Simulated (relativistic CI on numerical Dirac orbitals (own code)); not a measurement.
Level scheme of Mt108+

These numbers are calculated, not measured: Dirac equation for one electron, model QED (radiative potential, 1s self-energy scaled to tabulated hydrogen-like ionisation energies) (own radial code, finite nucleus).

Configuration list: 1s, 2s, 2p, 3s, 3p, 3d, 4s, 4p, 4d, 4f, 5s, 5p, 5d, 5f, 5g, 6s, 6p, 6d. Levels of other configurations are missing.

The lowest level is 1s 2S_1/2, with 100 % of that term; Hund's rules for 1s give 2S with J = 1/2, in agreement.

```
No.  Configuration  Term    J  E (eV)    %  Landé g  Lifetime (s)
  1             1s    2S  1/2       0  100    1.485              
  2             2p   2P°  1/2  146610  100    0.528      1.07e-17
  3             2s    2S  1/2  146899  100    1.865              
  4             2p   2P°  3/2  157477  100    1.246      1.38e-17
  5             3p   2P°  1/2  177372  100    0.608      4.20e-17
  6             3s    2S  1/2  177456  100    1.944      3.11e-16
  7             3d    2D  3/2  180605  100    0.760      8.21e-17
  8             3p   2P°  3/2  180612  100    1.294      4.27e-17
  9             3d    2D  5/2  181315  100    1.164      1.04e-16
 10             4p   2P°  1/2  187618  100    0.635      1.05e-16
 11             4s    2S  1/2  187652  100    1.971      5.25e-16
 12             4d    2D  3/2  188954  100    0.777      1.83e-16
 13             4p   2P°  3/2  188957  100    1.312      9.77e-17
 14             4f   2F°  5/2  189257  100    0.836      4.54e-16
 15             4d    2D  5/2  189258  100    1.180      2.36e-16
 16             4f   2F°  7/2  189397  100    1.123      4.92e-16
 17             5p   2P°  1/2  192155  100    0.646      2.11e-16
 18             5s    2S  1/2  192172  100    1.983      8.98e-16
 19             5d    2D  3/2  192825  100    0.785      3.47e-16
 20             5p   2P°  3/2  192826  100    1.320      1.88e-16
 21             5f   2F°  5/2  192980  100    0.843      8.58e-16
 22             5d    2D  5/2  192981  100    1.187      4.48e-16
 23             5g    2G  7/2  193052  100    0.876      1.56e-15
 24             5f   2F°  7/2  193053  100    1.130      9.34e-16
 25             5g    2G  9/2  193095  100    1.099      1.62e-15
 26             6p   2P°  1/2  194538  100    0.653      3.73e-16
 27             6s    2S  1/2  194548  100    1.989      1.46e-15
 28             6d    2D  3/2  194920  100    0.790      5.90e-16
 29             6p   2P°  3/2  194920  100    1.324      3.22e-16
 30             6d    2D  5/2  195010  100    1.191      7.61e-16
```

Energies count from the lowest computed level; ° marks odd parity; lifetimes are radiative, by E1, M1, E2, M2 decay to levels of this space only; some are left blank where a channel outside the calculation adds to the decay or the decay crosses a small, uncertain gap.

Time and hardware: a run of the calculation behind this took 1.4 s on one thread (processor not recorded).
